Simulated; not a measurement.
`O[Si]1(F)CS1` + H₂ → `F[SiH]1CS1` + H₂O at 600 K and 1 bar (hydrogenolysis of the Si–O bond).

Gas-phase electronic energies from the program, PBE0-D4/def2-TZVP geometries. CBS: MP2 limit from def2 TZ/QZ plus the TZ coupled-cluster correction, frozen cores. This one scheme is used for every species. Each species was taken in one conformer, which may not be the lowest.

```tsv
species	CCSD(T)/CBS energy (Eh)	H − E (kJ/mol)	S (J/(mol·K))
`O[Si]1(F)CS1`	-901.80160	175.1	404.6
H₂	-1.17544	43.9	150.8
`F[SiH]1CS1`	-826.56648	148.9	363.5
H₂O	-76.37941	76.8	212.8
```

H − E and S are ideal-gas, rigid-rotor, harmonic terms from PBE0-D4/def2-TZVP, for one conformer and one mirror image of each species. For small species the MP2-based limit differs from directly extrapolated CCSD(T) by up to some mEh (0.8 for H₂); such offsets cancel only in part. 1 Eh = 2625.50 kJ/mol, R = 8.31446 J/(mol·K).

Task: By hand: ΔE, ΔH, ΔS and ΔG.

Result: ΔE = (-826.56648) + (-76.37941) − (-901.80160) − (-1.17544) = 0.03115 Eh = 81.8 kJ/mol. Δ(H − E) = 148.9 + 76.8 − 175.1 − 43.9 = 6.7, so ΔH = 88.5 kJ/mol. ΔS = 363.5 + 212.8 − 404.6 − 150.8 = 20.9 J/(mol·K). ΔG = 88.5 − 600 × (20.9)/1000 = 76.0 kJ/mol.

Task: By hand: the equilibrium constant, and the temperature at which ΔG would vanish if ΔH and ΔS stayed fixed.

Result: log₁₀ K = −ΔG/(RT ln 10) = -6.6. ΔG = 0 at ΔH/ΔS = 4234 K, far beyond where these terms or the molecules hold.

ΔH outweighs TΔS. A doubt of 5 kJ/mol in ΔE shifts log₁₀ K by 0.4 here. Other conformers and mirror images would add mixing entropy, several J/(mol·K) or more a flexible species. These are equilibria of isolated gas molecules and say nothing of rates. Largest T1 diagnostic: 0.012 (customary marks: 0.02 for closed shells, 0.045 for open ones).

Wall-clock times of runs on species here (2 to 8 atoms): PBE0-D4/def2-TZVP relaxation (4 runs), 0.15 to 43 s each; PBE0-D4/def2-TZVP vibrational analysis (4 runs), 0.15 s to 2.7 min each. They ran on 2 threads of Arm Neoverse V2 or Intel Xeon Platinum 8259CL (where recorded). Some hosts were shared, so the times are rough. The program was a development build.
